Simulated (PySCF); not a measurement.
Compound: C₆H₁₅AsBF.
SMILES with atom numbers: `[CH2:1]=[CH:2][C@@H:3]([F:4])[B@H-:5]([AsH3+:6])[CH2:7][CH2:8][CH3:9]` (hydrogens: H10, H11 on C1; H12 on C2; H13 on C3; H14 on B5; H15, H16, H17 on As6; H18, H19 on C7; H20, H21 on C8; H22, H23, H24 on C9)

Level of theory: PBE0-D3(BJ)/def2-SVP geometry optimisation, gas phase in PySCF.

Q: What internal coordinates does the optimisation give?

A: 
| bond | length (Å) | order |
| --- | --- | --- |
| C1=C2 | 1.334 | double |
| C2–C3 | 1.489 | single |
| C3–F4 | 1.418 | single |
| C3–B5 | 1.624 | single |
| B5–As6 | 2.124 | single |
| B5–C7 | 1.610 | single |
| C7–C8 | 1.525 | single |
| C8–C9 | 1.521 | single |
| C1–H10 | 1.095 | single |
| C1–H11 | 1.093 | single |
| C2–H12 | 1.098 | single |
| C3–H13 | 1.105 | single |
| B5–H14 | 1.225 | single |
| As6–H15, As6–H16, As6–H17 | 1.508 | single |
| C7–H18 | 1.107 | single |
| C7–H19 | 1.106 | single |
| C8–H20 | 1.108 | single |
| C8–H21 | 1.104 | single |
| C9–H22, C9–H23, C9–H24 | 1.102 | single |

Bonds in one row agree within 0.01 Å and their mean is given. Orders are formal, as drawn. A selection of angles:
| angle | degrees |
| --- | --- |
| C2–C1–H10 | 121.3 |
| C2–C1–H11 | 121.7 |
| H10–C1–H11 | 117.0 |
| C1–C2–C3 | 125.0 |
| C1–C2–H12 | 118.9 |
| C3–C2–H12 | 116.0 |
| C2–C3–F4 | 108.2 |
| C2–C3–B5 | 116.4 |
| C2–C3–H13 | 109.0 |
| F4–C3–B5 | 108.1 |
| F4–C3–H13 | 106.5 |
| B5–C3–H13 | 108.0 |
| C3–B5–As6 | 101.8 |
| C3–B5–C7 | 114.8 |
| C3–B5–H14 | 114.7 |
| As6–B5–C7 | 106.3 |
| As6–B5–H14 | 101.4 |
| C7–B5–H14 | 115.4 |
| B5–As6–H15 | 118.5 |
| B5–As6–H16 | 118.9 |
| H15–As6–H16 | 98.5 |
| H15–As6–H17 | 99.1 |
| B5–C7–C8 | 116.9 |
| B5–C7–H18 | 105.3 |
| B5–C7–H19 | 110.8 |
| C8–C7–H18 | 108.5 |
| C8–C7–H19 | 109.6 |
| H18–C7–H19 | 104.9 |
| C7–C8–C9 | 114.2 |
| C7–C8–H20 | 109.9 |
| C7–C8–H21 | 109.3 |
| C9–C8–H20 | 108.4 |
| C9–C8–H21 | 109.6 |
| H20–C8–H21 | 105.1 |
| C8–C9–H22 | 112.1 |
| H22–C9–H23 | 107.7 |

Torsions: C1–C2–C3–F4 129° (anticlinal); C2–C3–B5–As6 -79° (synclinal); C3–B5–C7–C8 170° (antiperiplanar); B5–C7–C8–C9 175° (antiperiplanar).

As6 (arsenic bonded to B and 3 H) is distorted tetrahedral (angles from 98.5° to 118.9°). Of the pairs four or more bonds apart, As6···H20 is among the closest relative to their van der Waals radii: 2.89 Å, 95 % of the sum of Bondi's values. The C–C distances run from 1.334 Å (C1=C2, drawn double) to 1.525 Å (C7–C8, drawn single), a spread of 0.191 Å. B5 (four-coordinate boron) is distorted tetrahedral (angles from 101.4° to 115.4°).

Point group: C1 (no symmetry element, even within 0.4 Å). Stationary, but not proved a minimum. The numbers are those of one conformer.

Timing: the PBE0-D3(BJ)/def2-SVP geometry optimisation behind this (24 atoms in its input) needed 13 min (wall time) on one thread (processor not recorded).
